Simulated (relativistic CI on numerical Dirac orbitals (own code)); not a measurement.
## Sensitivity of the levels of Cn XXVIII to α and to the nuclear radius

Calculated at this level of theory: Dirac-Coulomb-Breit CI, orbitals from a KLI potential per configuration, derivatives by finite differences, unscaled Slater integrals, QED left out (own radial code, finite nucleus).

Configurations in the expansion (outside the closed core [Xe] 4f14 5d10): 5f5.6s2, 5f3.6s2.6p.7s, 5f3.6s2.7s2, 5f5.7s2. The list is cut by size and lacks configurations that can hold low levels.

With x = (α/α₀)² − 1 an excitation energy changes as ω = ω₀ + qx; K = 2q/ω₀ is the relative enhancement. Terms are leading LS components, so labels can repeat. The field-shift factor is F = δν/δ⟨r²⟩ for the transition from the lowest level.

Lowest level 5f5.6s2 4G°_5/2.

```
           Level  ω₀ (cm⁻¹)  q (cm⁻¹)  F (GHz/fm²)
 5f5.6s2 6H°_7/2    45671.9     51340         45.4
 5f5.6s2 6H°_5/2    51659.7     49080         44.7
 5f5.6s2 6F°_3/2    54939.8     49480         45.5
 5f5.6s2 6F°_1/2    61365.9     53120         49.3
 5f5.6s2 6H°_9/2    66913.7     58420         54.1
5f5.6s2 2L°_15/2    69034.2     46970         46.2
5f5.6s2 4I°_11/2    74218.0     54250         52.3
5f5.6s2 4I°_13/2    77618.6     52870         51.9
 5f5.6s2 6F°_7/2    78428.0     63200         59.4
 5f5.6s2 4G°_9/2    89583.5     61840         60.2
 5f5.6s2 4P°_5/2    97718.6     61020         60.8
5f5.6s2 4G°_11/2   101798.2     64270           64
 5f5.6s2 4P°_3/2   109216.1     54630         57.9
 5f5.6s2 4I°_9/2   110388.5     91270         85.3
 5f5.6s2 6F°_5/2   111291.9     96750         89.5
 5f5.6s2 4F°_3/2   115926.9     98710         91.7
5f5.6s2 4M°_15/2   116352.9    100200         93.1
5f5.6s2 6H°_11/2   116697.5     98940         92.1
5f5.6s2 6H°_13/2   119645.3    102300         95.2
 5f5.6s2 2P°_1/2   120086.9     93310         88.3
 5f5.6s2 2G°_7/2   122061.8     86570         83.7
5f5.6s2 4M°_17/2   125049.7     97250         92.5
 5f5.6s2 4G°_7/2   128743.2    100200         94.9
```

At this charge energies of transitions that change n are usually good to better than 1 %, and those within a shell (Δn = 0) to a few per cent. Terms inside the open d or f shell come out 10 to 20 % too wide with unscaled integrals.

Problem. Which transition from the lowest level has the largest |K|?

Solution. 5f5.6s2 6H°_7/2 at 45671.9 cm⁻¹, K = 2.25.
